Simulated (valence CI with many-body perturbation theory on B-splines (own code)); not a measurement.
Results of a calculation; reference values are marked as such.
## Fr²⁴⁺: magnetic and hyperfine properties of the levels

Level of theory: relativistic CI+MBPT: three valence electrons over a frozen Dirac-Fock core [Kr] 4d10 4f14, radial functions for each j: 11 s, 11 p, 10 d, 8 f, 5 g, 2 h, with the one-electron correlation potential Σ1, the two-electron term Σ2, the three-electron term Σ3, Breit, model QED; selected CI, second order for the rest, scaled by the run's own slope (own B-spline code, finite nucleus).

No measured spectrum was set against this ion. As an estimate, levels hold to about 250 cm⁻¹ or 0.2 % of their energy and the worst to 1 %, as in measured heavy ions of charge 2 to 7. The list stops below the first excitations out of the core.

A/g_I is the dipole constant over the nuclear g factor μ/I (μ in nuclear magnetons, uniformly magnetised nucleus), B/Q the quadrupole constant per barn. Both hold the static response of the core; the bare values leave it out. Large factors of s and p1/2 electrons are usually good to 5 to 10 %; those of open d and f shells near neutrality can be off by tens of per cent, and small factors of p3/2, d and f electrons come from cancelling terms and can be off by a factor of two or in sign, in half-filled shells by more. B is blank for J = 1/2, where it vanishes, and for nearly pure S terms. Energies count from the lowest level.

Levels are named by their leading jj configuration (3d3/2^4 stands for four electrons in 3d with j = 3/2), which in mixed levels can hold well under half, so a name can repeat and another be missing. Letters in brackets count levels of one name in rising energy.

| Level | E (cm⁻¹) | g | A/g_I (MHz) | A/g_I bare | B/Q (MHz/b) | B/Q bare |
| --- | --- | --- | --- | --- | --- | --- |
| (5s^2 5p1/2) J=1/2 | 0 | 0.663 | 273000 | 262000 |  |  |
| (5s^2 5p3/2) J=3/2 | 383840 | 1.332 | 22500 | 20500 | 48700 | 45900 |
| (5s 5p1/2^2) J=1/2 | 453750 | 2.207 | 830000 | 792000 |  |  |
| (5s 5p1/2 5p3/2) J=3/2 [a] | 781770 | 1.662 | 192000 | 182000 | 40000 | 37600 |
| (5s 5p1/2 5p3/2) J=5/2 | 818320 | 1.365 | 237000 | 226000 | 30300 | 28500 |
| (5s 5p1/2 5p3/2) J=3/2 [b] | 867120 | 0.981 | -3550 | -4020 | 34400 | 32500 |

Cost: the run behind this took 87 s of wall time on one thread of AMD EPYC 7R43 (Zen 3). The host was shared with other jobs.
